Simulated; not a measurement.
Reactions of `[Cl][SnH3]`.

Calculated with an electronic-structure code (gas phase, PBE0-D4/def2-TZVP geometries, no zero-point term in ΔE). CBS: MP2 limit from def2 TZ/QZ plus the TZ coupled-cluster correction, frozen cores. This one scheme is used for every species. Functionals use def2-TZVPP. Elements past krypton have def2 core potentials. For Se, Sn outer-core shells are correlated without core-valence functions, which leaves a few kJ/mol of doubt a bond. Scalar relativity is left out up to krypton. Each species was taken in one conformer, which may not be the lowest.

```json
{"reaction": "`[Cl][SnH3]` + `N=C=O` → `O=C=[N][SnH3]` + HCl", "HF/CBS(def2) (kcal/mol)": "10.4", "B2PLYP (kcal/mol)": "10.5", "r2SCAN-D4 (kcal/mol)": "12.1", "CCSD(T)/CBS(def2) (kcal/mol)": "10.0"}
{"reaction": "`[Cl][SnH3]` + `O=CO` → `O=C[O][SnH3]` + HCl", "HF/CBS(def2) (kcal/mol)": "15.0", "B2PLYP (kcal/mol)": "11.1", "r2SCAN-D4 (kcal/mol)": "10.8", "CCSD(T)/CBS(def2) (kcal/mol)": "9.9"}
{"reaction": "`[Cl][SnH3]` + `OBO` → `OB[O][SnH3]` + HCl", "HF/CBS(def2) (kcal/mol)": "17.7", "B2PLYP (kcal/mol)": "15.0", "r2SCAN-D4 (kcal/mol)": "15.2", "CCSD(T)/CBS(def2) (kcal/mol)": "14.0"}
{"reaction": "`[Cl][SnH3]` + H₂Se → `[SeH][SnH3]` + HCl", "HF/CBS(def2) (kcal/mol)": "6.1", "B2PLYP (kcal/mol)": "3.8", "r2SCAN-D4 (kcal/mol)": "3.7", "CCSD(T)/CBS(def2) (kcal/mol)": "2.6"}
{"reaction": "`[Cl][SnH3]` + `CCOBO` → `OB[O][SnH3]` + `CCCl`", "HF/CBS(def2) (kcal/mol)": "12.8", "B2PLYP (kcal/mol)": "9.3", "r2SCAN-D4 (kcal/mol)": "9.5", "CCSD(T)/CBS(def2) (kcal/mol)": "8.1"}
{"reaction": "`[Cl][SnH3]` + `CCNCF` → `CC[NH][SnH3]` + `FCCl`", "HF/CBS(def2) (kcal/mol)": "37.3", "B2PLYP (kcal/mol)": "33.1", "r2SCAN-D4 (kcal/mol)": "33.8", "CCSD(T)/CBS(def2) (kcal/mol)": "32.2"}
```

Largest T1 diagnostic: 0.018, for `N=C=O`.

Wall-clock times of runs on species here (2 to 13 atoms): PBE0-D4/def2-TZVPP single point (15 runs), 0.2 to 4.9 s each; r2SCAN-D4/def2-TZVPP single point (15 runs), 0.6 to 7 s each; PBE0-D4/def2-TZVP relaxation (14 runs), 0.65 to 49 s each; CCSD(T)/def2-TZVPP single point (15 runs), 0.25 s to 5.7 min each; PBE0-D4/def2-TZVP vibrational analysis (12 runs), 1.5 s to 3.5 min each. They ran on 2 to 4 threads of various AMD EPYC and Arm Neoverse processors (where recorded). Some hosts were shared, so the times are rough. The program was a development build.
